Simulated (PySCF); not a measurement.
N, charge +1, triplet.

The PySCF input:
```python
from pyscf import gto, scf, dft

mol = gto.M(
    atom='''
N     0.00000000    0.00000000    0.00000000
''',
    basis='def2-sv(p)',
    charge=1,
    spin=2,
    verbose=4,
)

mf = dft.UKS(mol)
mf.xc = 'pbe0'
mf.kernel()
```

What does this run give for the HOMO energy, number of basis functions, total energy, <S^2>?


| Property | Value |
|---|---|
| HOMO energy | -24.38 eV |
| number of basis functions | 14 |
| total energy | -1467.7035 eV |
| <S^2> | 2.002 |

These values belong to the state on which the SCF converged, which isn't shown to be the lowest.
